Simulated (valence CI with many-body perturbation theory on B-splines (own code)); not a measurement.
**Mc64+: calculated level list**

Computed by configuration interaction combined with many-body perturbation theory (CI+MBPT): five valence electrons over a frozen Dirac-Fock core [Kr] 4d10, a basis of 7 s, 7 p, 7 d, 7 f, 4 g, 2 h functions for each j, with the one-electron correlation potential Σ1, the two-electron term Σ2, the three-electron term Σ3, Breit, model QED; selected CI, second order for the rest (own B-spline code, finite nucleus).

The last digits are not significant, and no measured levels were compared; by estimate large intervals hold to a few tenths of a per cent, small ones and those within an open d or f shell to about a per cent. Among the levels kept, up to 430 cm⁻¹ of a level comes from second order outside the variational space, and about a tenth of that is noise between levels of different J, which matters for small intervals. Only levels of the ground parity were solved; by the run's estimate the other parity begins above the list, which can be wrong where configurations are misplaced. The start configuration was taken from a lighter ion of the sequence.

Levels 1 to 45 of 50, with energies above the lowest level, (4f5/2^5) J=5/2. "Leading %" is the weight of the configuration and term that name the level; weights of strongly mixed levels are sums over their largest components and can fall short. In the jj column 3d3/2^4 stands for four electrons in 3d with j = 3/2. Lifetimes count E1, E2, E3, M1 and M2 decay at the calculated energies, and are blank where another channel may lead or the interval is too uncertain; long ones can be off by a factor of two.

```tsv
No.	Configuration	Term	J	E (cm⁻¹)	Leading %	Lifetime	g	Second component	Leading jj
1	4f⁵	⁴G°	5/2	0	33		0.792	24 % 4f⁵ ²F°	4f5/2^5 (99 %)
2	4f⁵	⁴G°	7/2	358340	41	623 ns	0.992	33 % 4f⁵ ⁶H°	4f5/2^4 4f7/2 (99 %)
3	4f⁵	⁶H°	5/2	373000	29	729 ns	0.910	15 % 4f⁵ ⁴G°	4f5/2^4 4f7/2 (98 %)
4	4f⁵	⁴F°	3/2	382160	39	1.20 μs	0.825	26 % 4f⁵ ⁶F°	4f5/2^4 4f7/2 (99 %)
5	4f⁵	⁴D°	1/2	405240	37	1.46 ms	0.040	35 % 4f⁵ ²P°	4f5/2^4 4f7/2 (98 %)
6	4f⁵	²L°	15/2	406570	31		0.982	24 % 4f⁵ ²K°	4f5/2^4 4f7/2 (99 %)
7	4f⁵	²H°	9/2	423510	26	230 μs	0.997	17 % 4f⁵ ⁴I°	4f5/2^4 4f7/2 (97 %)
8	4f⁵	²I°	11/2	436530	23	38.7 ms	0.988	18 % 4f⁵ ⁴I°	4f5/2^4 4f7/2 (98 %)
9	4f⁵	²K°	13/2	443570	25	2.66 ms	0.978	20 % 4f⁵ ⁴L°	4f5/2^4 4f7/2 (97 %)
10	4f⁵	²G°	7/2	469630	24	23.9 μs	1.025	14 % 4f⁵ ⁴G°	4f5/2^4 4f7/2 (95 %)
11	4f⁵	²H°	9/2	496810	21	181 μs	1.028	18 % 4f⁵ ²G°	4f5/2^4 4f7/2 (95 %)
12	4f⁵	²D°	5/2	514610	21	8.62 μs	1.178	20 % 4f⁵ ²F°	4f5/2^4 4f7/2 (97 %)
13	4f⁵	²H°	11/2	531230	25		1.050	22 % 4f⁵ ²I°	4f5/2^4 4f7/2 (95 %)
14	4f⁵	⁴P°	3/2	537670	25	44.0 μs	1.421	22 % 4f⁵ ²P°	4f5/2^4 4f7/2 (98 %)
15	4f⁵	²F°	7/2	657750	26	19.7 μs	1.184	25 % 4f⁵ ⁴D°	4f5/2^4 4f7/2 (95 %)
16	4f⁵	⁶H°	9/2	748790	44	353 ns	1.059	23 % 4f⁵ ⁴G°	4f5/2^3 4f7/2^2 (97 %)
17	4f⁵	⁶F°	5/2	765070	34	339 ns	0.924	25 % 4f⁵ ²F°	4f5/2^3 4f7/2^2 (98 %)
18	4f⁵	⁴M°	15/2	772210	36	708 ns	1.040	32 % 4f⁵ ⁴I°	4f5/2^3 4f7/2^2 (99 %)
19	4f⁵	⁶F°	7/2	772280	23	421 ns	1.088	22 % 4f⁵ ⁶H°	4f5/2^3 4f7/2^2 (95 %)
20	4f⁵	⁴F°	3/2	780120	43	509 ns	0.789	30 % 4f⁵ ⁶F°	4f5/2^3 4f7/2^2 (98 %)
21	4f⁵	⁶F°	1/2	781680	47	484 ns	0.152	45 % 4f⁵ ²P°	4f5/2^3 4f7/2^2 (98 %)
22	4f⁵	⁶H°	11/2	781790	37	681 ns	1.047	20 % 4f⁵ ⁴K°	4f5/2^3 4f7/2^2 (96 %)
23	4f⁵	⁴M°	17/2	789450	50	1.03 μs	1.014	21 % 4f⁵ ²L°	4f5/2^3 4f7/2^2 (100 %)
24	4f⁵	⁴L°	13/2	789600	29	766 ns	1.039	24 % 4f⁵ ⁶H°	4f5/2^3 4f7/2^2 (97 %)
25	4f⁵	⁴F°	5/2	803260	21	532 ns	1.179	19 % 4f⁵ ⁴P°	4f5/2^3 4f7/2^2 (96 %)
26	4f⁵	⁴G°	7/2	817440	36	967 ns	0.967	18 % 4f⁵ ⁴H°	4f5/2^3 4f7/2^2 (97 %)
27	4f⁵	⁴I°	9/2	819760	24	867 ns	1.073	23 % 4f⁵ ⁶F°	4f5/2^3 4f7/2^2 (95 %)
28	4f⁵	²N°	21/2	824840	46		1.018	37 % 4f⁵ ²O°	4f5/2^3 4f7/2^2 (99 %)
29	4f⁵	⁴L°	15/2	826630	45	1.55 μs	1.001	22 % 4f⁵ ⁴K°	4f5/2^3 4f7/2^2 (98 %)
30	4f⁵	²N°	19/2	827500	39	1.45 ms	1.018	25 % 4f⁵ ²M°	4f5/2^3 4f7/2^2 (98 %)
31	4f⁵	⁴P°	3/2	830090	39	1.07 μs	1.613	23 % 4f⁵ ⁶P°	4f5/2^3 4f7/2^2 (98 %)
32	4f⁵	⁴H°	9/2	834670	36	1.26 μs	1.032	19 % 4f⁵ ⁴G°	4f5/2^3 4f7/2^2 (97 %)
33	4f⁵	²M°	17/2	834690	53	675 μs	0.991	28 % 4f⁵ ²L°	4f5/2^3 4f7/2^2 (99 %)
34	4f⁵	⁴K°	13/2	837520	27	1.39 μs	0.995	25 % 4f⁵ ²K°	4f5/2^3 4f7/2^2 (99 %)
35	4f⁵	²H°	11/2	837770	25		0.992	22 % 4f⁵ ⁴I°	4f5/2^3 4f7/2^2 (98 %)
36	4f⁵	²K°	13/2	847370	32	2.39 μs	1.006	24 % 4f⁵ ⁴K°	4f5/2^3 4f7/2^2 (98 %)
37	4f⁵	⁴I°	9/2	858240	26	846 ns	1.030	19 % 4f⁵ ⁴F°	4f5/2^3 4f7/2^2 (98 %)
38	4f⁵	⁴G°	11/2	859710	26	878 ns	1.127	22 % 4f⁵ ⁶F°	4f5/2^3 4f7/2^2 (93 %)
39	4f⁵	⁴G°	5/2	868170	36	1.81 μs	0.854	24 % 4f⁵ ²F°	4f5/2^3 4f7/2^2 (97 %)
40	4f⁵	²K°	15/2	874990	41	3.89 μs	1.055	25 % 4f⁵ ²L°	4f5/2^3 4f7/2^2 (98 %)
41	4f⁵	²F°	7/2	880860	27	1.32 μs	1.128	22 % 4f⁵ ⁴F°	4f5/2^3 4f7/2^2 (96 %)
42	4f⁵	⁴G°	5/2	891030	43	609 ns	1.033	17 % 4f⁵ ⁶P°	4f5/2^3 4f7/2^2 (98 %)
43	4f⁵	²H°	11/2	891270	31	1.36 μs	0.965	24 % 4f⁵ ²I°	4f5/2^3 4f7/2^2 (98 %)
44	4f⁵	⁴H°	7/2	901550	35	2.19 μs	0.862	34 % 4f⁵ ²G°	4f5/2^3 4f7/2^2 (98 %)
45	4f⁵	²D°	3/2	902430	31	1.15 μs	1.211	17 % 4f⁵ ⁴F°	4f5/2^3 4f7/2^2 (98 %)
```

Where two levels of one J and parity lie close, their mixing, g and order are uncertain.

The ionisation energy to 4f⁴ ³H4 of the next ion comes out as 4309.5 eV. All 50 levels together are meant to be complete up to 945210 cm⁻¹.

Timing: the run behind this took 7.7 min (wall time) on one thread of Arm Neoverse V1. The host was shared, so the time is rough.
